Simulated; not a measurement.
Mean bond length (Å) of eight silicon and germanium compounds: PBE-D3(BJ) beside PBE0-D3(BJ), computed with an electronic-structure code for isolated molecules in the bases named; differences from unrounded values. The eight are the first of their class met in an unordered collection, after screening for sound electronic states; none was chosen by its value. Each level has its own optimised geometry.

| molecule | basis | PBE0-D3(BJ) | PBE-D3(BJ) | difference |
|---|---|---|---|---|
| C3H5NOSi, SMILES O[Si@@H]1C=CC=N1 | def2-SVP | 1.380 | 1.392 | 0.012 |
| C2H6F2Si, SMILES C[C@@H](F)[SiH2]F | def2-SVP | 1.381 | 1.392 | 0.011 |
| CH4F2SeSi, SMILES F[Si](C)(F)[SeH] | def2-SVP | 1.514 | 1.526 | 0.013 |
| C2H8O2Si, SMILES C[C@H](O)[SiH2]O | def2-SVP | 1.321 | 1.333 | 0.012 |
| Si(F)2(NH2)2 (F2H4N2Si), SMILES N[Si](N)(F)F | def2-SVP | 1.334 | 1.346 | 0.012 |
| C₄H₁₀OSi, SMILES C/C=C/OC[SiH3] | def2-SVP | 1.312 | 1.322 | 0.010 |
| N-silylprop-2-yn-1-amine (C3H7NSi), SMILES C#CCN[SiH3] | def2-SVP | 1.332 | 1.342 | 0.010 |
| 2,5-dihydro-1H-silole (C₄H₈Si), SMILES C1C[SiH2]CC=1 | def2-SVP | 1.366 | 1.375 | 0.009 |

PBE-D3(BJ) lies below PBE0-D3(BJ) in 0 and above it in 8 of the eight; the mean signed difference is 0.011 and the largest 0.013 Å.
